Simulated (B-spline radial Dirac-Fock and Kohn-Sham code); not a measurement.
Core and valence levels of Lr

System: atomic lawrencium, configuration [Rn] 5f14 7s2 7p1; nuclear rms radius 5.9465 fm (A = 266).

The run's input, task.json:

```json
{"items": [{
  "Z": 103,
  "q": 0,
  "cfg": [[1, 0, 2], [2, 0, 2], [2, 1, 6], [3, 0, 2], [3, 1, 6], [3, 2, 10], [4, 0, 2], [4, 1, 6], [4, 2, 10], [4, 3, 14], [5, 0, 2], [5, 1, 6], [5, 2, 10], [5, 3, 14], [6, 0, 2], [6, 1, 6], [7, 0, 2], [7, 1, 1]],
  "A": 266,
  "rrms": 5.9465,
  "do": ["binding"],
  "screen": [6, 2]
}]}
```

Run with: `python xray_run.py task.json out`

The computed values come from a B-spline atomic structure program: relaxed Dirac-Fock hole states (ΔSCF) with Breit and QED corrections and a finite nucleus. Electron correlation is not included. Energies are counted from the vacuum level.

All terms are in eV, carry their sign (relaxation lowers the binding energy) and add up to the binding energy; ⟨r⟩ is the mean radius of the orbital in the initial state.

```tsv
subshell	−ε (Koopmans)	relaxation	Gaunt	retardation	QED	binding energy	⟨r⟩ (bohr)
K (1s)	154189.2	-120.38	-796.20	77.61	-385.76	152964.5	0.011
L1 (2s)	30337.0	-73.30	-103.60	8.49	-69.03	30099.5	0.047
L2 (2p1/2)	29358.2	-80.15	-172.51	14.48	-9.82	29110.2	0.037
L3 (2p3/2)	22522.1	-71.26	-101.48	25.89	-9.91	22365.3	0.049
M1 (3s)	8021.9	-43.91	-21.73	1.91	-16.07	7942.1	0.123
M2 (3p1/2)	7570.8	-45.88	-35.49	2.34	-2.78	7489.0	0.115
M3 (3p3/2)	5936.4	-40.96	-20.30	5.47	-2.81	5877.8	0.136
M4 (3d3/2)	5244.0	-45.17	-15.62	1.62	0.99	5185.8	0.117
M5 (3d5/2)	4939.6	-43.67	-11.08	1.76	0.29	4886.9	0.123
N1 (4s)	2225.2	-23.30	-5.39	0.48	-4.44	2192.6	0.265
N2 (4p1/2)	2012.8	-23.64	-8.85	0.54	-0.67	1980.2	0.262
N3 (4p3/2)	1558.3	-21.00	-4.53	1.38	-0.71	1533.5	0.301
N4 (4d3/2)	1226.4	-21.56	-2.83	0.24	0.30	1202.5	0.294
N5 (4d5/2)	1146.7	-20.83	-1.70	0.29	0.12	1124.6	0.305
N6 (4f5/2)	709.7	-22.15	-0.22	-0.11	0.32	687.6	0.287
N7 (4f7/2)	687.5	-21.75	0.30	-0.10	0.23	666.1	0.292
O1 (5s)	541.1	-11.41	-1.31	0.11	-1.19	527.3	0.540
O2 (5p1/2)	449.9	-11.09	-2.11	0.11	-0.14	436.7	0.555
O3 (5p3/2)	330.6	-9.36	-0.94	0.33	-0.15	320.4	0.635
O4 (5d3/2)	195.8	-8.45	-0.41	0.03	0.10	187.1	0.691
O5 (5d5/2)	177.8	-7.94	-0.16	0.04	0.06	169.8	0.719
O6 (5f5/2)	25.12	-5.58	0.14	-0.04	0.07	19.71	0.959
O7 (5f7/2)	22.21	-5.29	0.21	-0.03	0.06	17.15	0.992
P1 (6s)	86.48	-3.42	-0.23	0.01	-0.23	82.62	1.189
P2 (6p1/2)	55.90	-3.14	-0.32	0.01	-0.01	52.44	1.305
P3 (6p3/2)	35.30	-2.27	-0.10	0.04	0.00	32.97	1.583
Q1 (7s)	8.44	-0.43	-0.01	0.00	-0.02	7.99	3.490
Q2,3 (7p)	3.84	-0.10	-0.01	0.00	0.00	3.74	5.600
```

For the deepest level, K (1s), the Breit terms make up -0.470 % of the binding energy, QED -0.252 % and orbital relaxation -0.079 %.

Spin-orbit splittings: 2p 6744.9 eV, 3p 1611.2 eV, 3d 298.9 eV, 4p 446.7 eV, 4d 77.89 eV, 4f 21.41 eV, 5p 116.3 eV, 5d 17.33 eV.

Going to the tabulated ground configuration of the next ion removes an electron from Q2,3 (7p), computed at 3.74 eV. NIST lists 4.96 ± 0.05 eV as the ionisation energy of this species (measured), +1.22 eV from the computed value. Where a p, d or f shell is open in either ion the computed value averages over both j values and all terms, while the table refers to the lowest levels; that difference holds spin-orbit splitting (largest in heavy or highly charged ions), term energies where several electrons share open shells, and correlation, and it can reach 10 % or more.
